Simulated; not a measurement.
The mendelevium ion Md61+, configuration [Kr] 4d4 (the NIST ground configuration).

Method: scalar-relativistic Kohn-Sham, PBE, spin-polarised, spherical densities, finite nucleus; open shells are filled with parallel spins first (spin-orbit coupling, left out, can overturn this in heavy ions); Fermi nuclear charge, rms radius 5.89 fm (estimated from 0.836 A^(1/3) + 0.57 fm); computed with a radial shooting solver on a logarithmic mesh with Libxc functionals.

Energy parts (hartree):
total: -32585.5927
kinetic: 40696.0354
electron-nucleus: -78670.4259
Hartree: 5801.8965
exchange-correlation: -413.0987

Orbitals (lengths in bohr, moments of r in powers of bohr):
orbital  occ.  eigenvalue (hartree)  <1/r>
1s up       1             -5503.928  146.7
1s down     1             -5503.923  146.7
2s up       1             -1173.159  34.68
2s down     1             -1172.907  34.68
2p up       3             -964.7106  27.28
2p down     3             -964.4852  27.29
3s up       1             -397.2730  12.80
3s down     1             -397.1419  12.80
3p up       3             -340.0520  10.77
3p down     3             -339.9059  10.77
3d up       5             -298.7237  9.859
3d down     5             -298.5022  9.859
4s up       1             -185.3009  6.094
4s down     1             -184.6544  6.095
4p up       3             -164.4968  5.340
4p down     3             -163.8618  5.335
4d up       4             -148.0660  4.935
4d down     0             -147.4286  4.933
4f up       0             -134.4966  4.644
4f down     0             -133.9755  4.652
5s up       0             -106.3644  3.494
5s down     0             -106.0683  3.487
5p up       0             -96.91470  3.148
5p down     0             -96.64232  3.143
5d up       0             -89.14368  2.950
5d down     0             -88.87995  2.946

The highest occupied level is 4d up at -4029.1 eV. Summed over all electrons, <r^2> = 1.332 bohr^2, which gives a Langevin (diamagnetic) susceptibility term of -1.05 x 10^-6 cm^3/mol. For comparison, the ionisation energy in NIST's Atomic Spectra Database is 4109 eV (theoretical). In exact Kohn-Sham theory the highest level is minus the ionisation energy, but local and semilocal functionals leave it too shallow, through self-interaction and a potential that decays too fast; potentials with the right tail come closer. Spin moment in Bohr magnetons: 4. The spin density at the nucleus is -300.2 e/bohr^3 (1s -27.3, 2s -286.9, 3s 34.6, 4s -20.6). The density falls to 0.001 e/bohr^3 at r = 0.75 bohr.

The calculation behind this needed 0.22 s of wall time on one thread (processor not recorded).
